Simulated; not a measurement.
# Which is lower?

The two ends of one reaction step of C₃H₁₂InNSi, closed shell (PBE0-D4/def2-TZVP).

A:

```json
{"atom": "In1", "x (Å)": "-0.9442", "y (Å)": "0.2978", "z (Å)": "0.0391"}
{"atom": "Si2", "x (Å)": "-0.9203", "y (Å)": "2.7595", "z (Å)": "0.7495"}
{"atom": "N3", "x (Å)": "0.9156", "y (Å)": "-0.5033", "z (Å)": "-0.1070"}
{"atom": "C4", "x (Å)": "1.1633", "y (Å)": "-1.8686", "z (Å)": "-0.4804"}
{"atom": "C5", "x (Å)": "2.1288", "y (Å)": "0.2201", "z (Å)": "0.1541"}
{"atom": "H6", "x (Å)": "2.7080", "y (Å)": "-0.2295", "z (Å)": "0.9769"}
{"atom": "C7", "x (Å)": "-2.4895", "y (Å)": "-1.1208", "z (Å)": "-0.4340"}
{"atom": "H8", "x (Å)": "-0.4291", "y (Å)": "2.9030", "z (Å)": "2.1493"}
{"atom": "H9", "x (Å)": "-0.0171", "y (Å)": "3.5613", "z (Å)": "-0.1233"}
{"atom": "H10", "x (Å)": "-2.2748", "y (Å)": "3.3746", "z (Å)": "0.6836"}
{"atom": "H11", "x (Å)": "1.6996", "y (Å)": "-2.4202", "z (Å)": "0.3089"}
{"atom": "H12", "x (Å)": "0.2280", "y (Å)": "-2.3995", "z (Å)": "-0.6749"}
{"atom": "H13", "x (Å)": "1.7807", "y (Å)": "-1.9403", "z (Å)": "-1.3905"}
{"atom": "H14", "x (Å)": "2.7926", "y (Å)": "0.2412", "z (Å)": "-0.7253"}
{"atom": "H15", "x (Å)": "1.9180", "y (Å)": "1.2569", "z (Å)": "0.4299"}
{"atom": "H16", "x (Å)": "-3.4784", "y (Å)": "-0.6685", "z (Å)": "-0.3651"}
{"atom": "H17", "x (Å)": "-2.3434", "y (Å)": "-1.4990", "z (Å)": "-1.4478"}
{"atom": "H18", "x (Å)": "-2.4379", "y (Å)": "-1.9647", "z (Å)": "0.2568"}
```

B:

In1  (-1.839, -0.608, 0.717)
Si2  (0.018, 2.560, 1.344)
N3  (0.665, -1.122, -0.067)
C4  (1.614, -1.564, 0.922)
C5  (1.059, -0.858, -1.232)
H6  (-0.602, 1.996, 0.114)
C7  (-2.324, -0.541, -1.490)
H8  (0.981, 1.579, 1.905)
H9  (0.750, 3.802, 0.976)
H10  (-1.031, 2.875, 2.342)
H11  (1.585, -0.878, 1.772)
H12  (1.306, -2.543, 1.297)
H13  (2.638, -1.626, 0.535)
H14  (2.110, -0.947, -1.531)
H15  (0.334, -0.531, -1.975)
H16  (-3.408, -0.478, -1.634)
H17  (-1.882, 0.328, -1.991)
H18  (-1.975, -1.444, -2.004)
(Å)

Program: an electronic-structure code. Basis: def2-TZVPP. Cores are frozen in the correlated methods. Filled d shells of the heavier atoms are correlated. Core potentials replace the inner electrons of the atoms past krypton. The def2 sets are not built for correlating such inner shells, so the correlated values are less sure here. B3LYP uses VWN-RPA correlation.

Task: Which structure is lower at CCSD(T), and by how much? (To be estimated.)

Result: By the calculation: A, by 1.014 eV (electronic energy, against the other). By their contacts, A is C₃H₁₂InNSi ([CH3][N]([CH3])[In]([CH3])[SiH3]) and B is a complex of CH₃In ([CH3][In]) + C₂H₅N (C=NC) + SiH₄.

All methods give the same order:

```csv
method,E(B) − E(A) (eV)
SPW92,1.485
PBE-D4,0.993
BLYP-D4,0.502
r2SCAN-D4,1.123
B97M-V,0.988
PBE0-D4,1.152
B3LYP-D4,0.687
r2SCAN0-D4,1.197
BHLYP-D4,0.832
CAM-B3LYP-D4,0.919
wB97X-V,1.177
wB97M-V,1.019
B2PLYP,0.896
PBE-QIDH,1.311
RPA on PBE,0.906
HF,0.692
MP2,1.109
CCSD,0.986
CCSD(T),1.014
```

The T1 diagnostic stays at or below 0.016.

Labels in which every atom is bracketed show which atoms are joined, not bond orders.

For scale, one of the runs: CCSD(T)/def2-TZVPP, 384 basis functions (an equivalent command: `dft run in.yaml --threads 3 --backend cuda`). The run took 73 s on 3 CPU threads and a share of one NVIDIA H100 (shared host), with 1.7 GiB of host memory at its peak.
